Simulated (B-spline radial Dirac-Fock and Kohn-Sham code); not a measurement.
## Successive ionisation energies of fermium: Dirac-Fock against NIST

The computed values come from a B-spline atomic structure program: multi-electron Dirac-Fock with separately optimised hole states, Breit and Lamb-shift corrections added in first order. Each value is the difference of the configuration-average energies of two neighbouring ions in their tabulated ground configurations. Correlation energy is missing from these numbers. NIST's values refer to the lowest levels; many for high charge states are themselves semi-empirical or theoretical. Where a p, d or f shell is open in either ion the computed value averages over both j values and all terms, while the table refers to the lowest levels; that difference holds spin-orbit splitting (largest in heavy or highly charged ions), term energies where several electrons share open shells, and correlation, and it can reach 10 % or more.

```
  ion           configuration  computed (eV)  NIST (eV)         kind  NIST − computed (eV)
Fm¹⁸⁺  [Xe] 4f14 5d10 5f2 6s2          359.5   377 ± 19  theoretical                +17.50
Fm¹⁹⁺  [Xe] 4f14 5d10 5f1 6s2          387.4   402 ± 20  theoretical                +14.58
Fm²⁰⁺      [Xe] 4f14 5d10 6s2          429.8    430 ± 4  theoretical                 +0.17
Fm²¹⁺      [Xe] 4f14 5d10 6s1          453.1    453 ± 4  theoretical                 -0.07
Fm²²⁺          [Xe] 4f14 5d10          623.2    616 ± 4  theoretical                 -7.25
Fm²³⁺           [Xe] 4f14 5d9          655.9    647 ± 4  theoretical                 -8.93
Fm²⁴⁺           [Xe] 4f14 5d8          689.0    680 ± 4  theoretical                 -9.02
Fm²⁵⁺           [Xe] 4f14 5d7          722.5    716 ± 4  theoretical                 -6.52
Fm²⁶⁺           [Xe] 4f14 5d6          756.4    749 ± 4  theoretical                 -7.42
Fm²⁷⁺           [Xe] 4f14 5d5          790.7    782 ± 4  theoretical                 -8.72
Fm²⁸⁺           [Xe] 4f14 5d4          825.4    837 ± 4  theoretical                +11.59
Fm²⁹⁺           [Xe] 4f14 5d3          860.5    871 ± 4  theoretical                +10.51
Fm³⁰⁺           [Xe] 4f14 5d2          896.0    909 ± 4  theoretical                +13.03
```

Task: Where in this range is the largest relative jump, and why?

Result: From Fm²¹⁺ (453.1 eV) to Fm²²⁺ (623.2 eV), a factor of 1.38. The configuration goes from [Xe] 4f14 5d10 6s1 to [Xe] 4f14 5d10, so the next electron comes out of a deeper subshell.
